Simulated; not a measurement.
The numbers below are computed, except where a source is named.
Tm IV, configuration [Xe] 4f12 (the NIST ground configuration).

Level of theory: scalar-relativistic Kohn-Sham, SCAN, spin-polarised, spherical densities, finite nucleus; open shells are filled with parallel spins first (spin-orbit coupling, left out, can overturn this in heavy ions); meta-GGA in the generalised Kohn-Sham scheme; Fermi nuclear charge, rms radius 5.2256 fm (a radial shooting solver on a logarithmic mesh with Libxc functionals).

Energy parts (eV):
part                      energy
total                 -369161.18
kinetic                401200.39
electron-nucleus      -905111.88
Hartree                142514.23
exchange-correlation    -7763.92

Orbitals (lengths in bohr, moments of r in powers of bohr; <r^-3> diverges for s and p1/2; r(max) is where P^2 peaks):
| orbital | occ. | eigenvalue (eV) | <r^-3> | <r^2> | r(max) | <r> |
|---|---|---|---|---|---|---|
| 1s up | 1 | -59390.52 | - | 0.0005486 | 0.01261 | 0.02001 |
| 1s down | 1 | -59390.52 | - | 0.0005486 | 0.01261 | 0.02001 |
| 2s up | 1 | -10072.21 | - | 0.008509 | 0.07182 | 0.08484 |
| 2s down | 1 | -10072.16 | - | 0.008509 | 0.07182 | 0.08483 |
| 2p up | 3 | -8893.090 | 15130 | 0.006945 | 0.05855 | 0.07541 |
| 2p down | 3 | -8893.052 | 15130 | 0.006945 | 0.05855 | 0.07541 |
| 3s up | 1 | -2301.277 | - | 0.05568 | 0.2029 | 0.2207 |
| 3s down | 1 | -2300.190 | - | 0.05564 | 0.2029 | 0.2206 |
| 3p up | 3 | -1941.803 | 3285 | 0.05621 | 0.2000 | 0.2202 |
| 3p down | 3 | -1940.672 | 3288 | 0.05616 | 0.1999 | 0.2201 |
| 3d up | 5 | -1497.707 | 432.4 | 0.04695 | 0.1635 | 0.2000 |
| 3d down | 5 | -1496.787 | 432.8 | 0.04690 | 0.1635 | 0.1999 |
| 4s up | 1 | -486.2044 | - | 0.2790 | 0.4645 | 0.4972 |
| 4s down | 1 | -483.8547 | - | 0.2792 | 0.4645 | 0.4974 |
| 4p up | 3 | -367.3857 | 741.7 | 0.3163 | 0.4856 | 0.5273 |
| 4p down | 3 | -365.0802 | 740.2 | 0.3168 | 0.4855 | 0.5277 |
| 4d up | 5 | -209.1915 | 82.75 | 0.3767 | 0.5009 | 0.5698 |
| 4d down | 5 | -206.9068 | 82.46 | 0.3781 | 0.5010 | 0.5707 |
| 4f up | 7 | -36.7676 | 12.20 | 0.7156 | 0.4926 | 0.7424 |
| 4f down | 5 | -34.6249 | 12.01 | 0.7429 | 0.4937 | 0.7536 |
| 5s up | 1 | -85.1392 | - | 1.630 | 1.076 | 1.204 |
| 5s down | 1 | -84.7473 | - | 1.648 | 1.081 | 1.211 |
| 5p up | 3 | -56.9604 | 98.78 | 2.235 | 1.230 | 1.406 |
| 5p down | 3 | -56.6572 | 97.55 | 2.252 | 1.239 | 1.411 |

The highest occupied level is 4f down at -34.625 eV. The spin density at the nucleus is 1.11 e/bohr^3 (1s 0.01, 2s -0.83, 3s -10.15, 4s 4.42, 5s 7.67). The electron density at the nucleus is 1.002e+06 e/bohr^3 (large components only). Summed over all electrons, <r^2> = 32.67 bohr^2, which gives a Langevin (diamagnetic) susceptibility term of -25.9 x 10^-6 cm^3/mol. For comparison, the ionisation energy in NIST's Atomic Spectra Database is 42.41 eV (semi-empirical). In exact Kohn-Sham theory the highest level is minus the ionisation energy, but local and semilocal functionals leave it too shallow, through self-interaction and a potential that decays too fast; potentials with the right tail come closer.

Empty levels of this run are not shown, since the potential may be unsettled where no density lies.

The calculation behind this took 0.24 s of wall time on one thread (processor not recorded).
